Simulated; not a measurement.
The structure below was handed to an optimiser as a first guess. [Al(OH)3]+ (intended: bonds 3 Al–O, 3 H–O), every atom displaced at random, sigma 0.10 A.

```xyz
7

Al     0.0176    -0.0663    -0.0562
O     -1.0748    -1.2142     0.1039
H     -2.0009    -1.4010    -0.2469
O     -0.3261     1.3320    -0.9270
H      0.1864     2.1865    -1.2785
O      1.3493     0.0271     0.8650
H      1.8484    -0.8640     1.5396
```
Charge +1, spin multiplicity 2.

Q: What does the optimisation end at, by PBE0/def2-TZVP, unrestricted?

A: After 15 energy evaluations the energy has fallen by 193.2 kJ/mol and the intended bonds are there. Against the start: Newly counted as bonds: O6–H7 (1.22 → 0.97 Å). The end point (C1): minimum.

Final geometry:
Distances (Å): Al1–O2 1.615, Al1–O4 1.724, Al1–O6 1.728, O2–H3 0.954, O4–H5 0.968, O6–H7 0.969; angles (°): O2–Al1–O4 142.1, O2–Al1–O6 132.9, O4–Al1–O6 85.0, Al1–O2–H3 146.6, Al1–O4–H5 132.0, Al1–O6–H7 131.1.

At the end point <S²> = 0.76. Bonds are judged by distance (1.2 times the sum of covalent radii, 1.32 for bridging hydrogen, 1.5 where pieces are held stiffly; atoms across a flat four-ring of two O, N, S or halogen bridges, and doubly bridged s-block atoms, are not joined).
